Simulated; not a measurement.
# Si29H34(Cl)2 nanodot, groups spread as far apart as possible (charge 0, multiplicity 1)

Calculation: PBE-D3(BJ)/def2-SVP.

```
Quantity                                       Result
--------------------------------------  -------------
HOMO                                         -6.20 eV
dipole moment                                  1.16 D
LUMO                                         -2.65 eV
HOMO–LUMO gap                                 3.55 eV
vertical ionisation energy (Delta-SCF)        7.58 eV
vertical electron affinity (Delta-SCF)        1.36 eV
total energy                            -9329.2024 Ha
```

```xyz
65

Si     0.0000     0.0000    -0.0281
Si    -1.3452    -1.3452     1.3522
Si    -1.3631     1.3631    -1.3760
Si     1.3631    -1.3631    -1.3760
Si     1.3452     1.3452     1.3522
Si    -2.6938    -2.6938    -0.0247
Si    -2.7225    -0.0027    -2.7375
Si    -2.7245     0.0007     2.7102
Si    -2.7214     2.7215    -0.0061
Si    -0.0028    -2.7225    -2.7375
Si     0.0006    -2.7245     2.7101
Si     0.0027     2.7225    -2.7376
Si    -0.0006     2.7245     2.7101
Si     2.7214    -2.7215    -0.0061
Si     2.7225     0.0027    -2.7376
Si     2.7245    -0.0007     2.7101
Si     2.6938     2.6938    -0.0247
Si    -4.0854    -1.4664    -1.4770
Si    -4.0845     1.4640     1.4548
Si    -1.4665    -4.0854    -1.4770
Si    -1.4699    -1.4699    -4.0971
Si    -1.4685     1.4686     4.0681
Si    -1.4640     4.0845     1.4548
Si     1.4640    -4.0845     1.4548
Si     1.4685    -1.4685     4.0681
Si     1.4699     1.4699    -4.0971
Si     1.4665     4.0854    -1.4770
Si     4.0845    -1.4640     1.4548
Si     4.0854     1.4664    -1.4770
H     -3.5965     0.8766    -3.6028
H     -3.5789    -0.9005     3.5698
H     -3.5859     3.5860    -0.8955
H      0.8765    -3.5965    -3.6028
H     -0.9005    -3.5789     3.5698
H     -0.8766     3.5965    -3.6028
H      0.9005     3.5789     3.5698
H      3.5859    -3.5860    -0.8955
H      3.5965    -0.8766    -3.6028
H      3.5789     0.9005     3.5698
H     -4.7099    -2.4547    -2.4319
H     -5.1894    -0.7607    -0.7430
H     -5.1911     0.7469     0.7331
H     -4.7151     2.4362     2.4232
H     -2.4547    -4.7098    -2.4319
H     -0.7607    -5.1894    -0.7430
H     -2.4420    -2.4420    -4.7222
H     -0.7531    -0.7530    -5.2074
H     -2.4403     2.4404     4.6946
H     -0.7522     0.7523     5.1792
H     -2.4362     4.7151     2.4232
H     -0.7468     5.1912     0.7330
H      0.7468    -5.1912     0.7330
H      2.4362    -4.7151     2.4232
H      0.7523    -0.7522     5.1792
H      2.4404    -2.4404     4.6946
H      0.7530     0.7530    -5.2074
H      2.4420     2.4419    -4.7222
H      0.7607     5.1894    -0.7431
H      2.4547     4.7098    -2.4320
H      4.7151    -2.4362     2.4231
H      5.1911    -0.7469     0.7330
H      5.1894     0.7607    -0.7431
H      4.7098     2.4546    -2.4320
Cl    -3.8861    -3.8861     1.2521
Cl     3.8861     3.8861     1.2520
```
